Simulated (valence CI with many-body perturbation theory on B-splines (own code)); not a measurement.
# Ds⁷⁸⁺: what the settings do

Computed by configuration interaction combined with many-body perturbation theory (CI+MBPT): four valence electrons over a frozen Dirac-Fock core [Ar] 3d10, a basis of 6 s, 6 p, 5 d, 3 f, 1 g functions for each j, with the one-electron correlation potential Σ1 (screened to all orders), the two-electron term Σ2, the three-electron term Σ3, Breit, model QED; selected single and double excitations, second order for the rest, scaled by the run's own slope (own B-spline code, finite nucleus).

No measured spectrum was set against this ion. As an estimate, large intervals hold to a few tenths of a per cent, small ones and those within an open d or f shell to about a per cent.

The reference run has the lowest level (4s^2 4p1/2^2) J=0 and an ionisation energy of 7237.22 eV. Its largest variational space holds 9998 state functions.

Levels are named by their leading jj configuration (3d3/2^4 stands for four electrons in 3d with j = 3/2), which in mixed levels can hold well under half, so a name can repeat and another be missing.

Changed runs:
A. scale of Σ1 1 → 0.8; factor on the speed of light 1 → 10; QED terms on → off
B. hole-hole ladder in Σ2 on → off
C. shift of the energy in Σ1 (hartree) 0 → -56.033; hole-hole ladder in Σ2 on → off
D. correlating orbitals by l 3 3 3 2 1 → 2 2 1 1 0; natural orbitals for correlation on → off (bad on purpose)

Excitation energies of the reference run in cm⁻¹, and shifts in cm⁻¹:

| Level | Reference | A | B | C | D |
| --- | --- | --- | --- | --- | --- |
| (4s^2 4p1/2 4p3/2) J=1 | 6855420 | -6835397 | -180 | -860 | -1049 |
| (4s^2 4p1/2 4p3/2) J=2 | 6910180 | -6867218 | -151 | -830 | -717 |
| (4s 4p1/2^2 4p3/2) J=2 | 8506140 |  | -145 | -471 | -1271 |
| (4s 4p1/2^2 4p3/2) J=1 | 8698710 |  | -77 | -403 | -802 |
| (4s^2 4p1/2 4d3/2) J=2 | 9168650 |  | -213 | -507 | -752 |
| (4s^2 4p1/2 4d3/2) J=1 | 9447930 |  | -84 | -390 | +381 |
| (4s^2 4p1/2 4d5/2) J=2 | 10570200 |  | -200 | -902 | -634 |
| (4s^2 4p1/2 4d5/2) J=3 | 10590100 |  | -176 | -880 | -154 |
| (4s 4p1/2^2 4d3/2) J=1 | 10837600 |  | -163 | -104 | -919 |
| (4s 4p1/2^2 4d3/2) J=2 | 10898000 |  | -127 | -71 | -553 |
| (4s 4p1/2^2 4d5/2) J=3 | 12202600 |  | -169 | -522 | -958 |
| (4s 4p1/2^2 4d5/2) J=2 | 12317000 |  | -105 | -455 | -119 |
| Ionisation energy (eV) | 7237.22 | -1055.73 | -0.05 | -0.50 | -0.44 |

A blank means that the level has no clear partner in that run.

Timing: 4 timed runs behind this took 18 to 23 s of wall time each, on one thread of Arm Neoverse V2. The hosts were shared with other jobs.
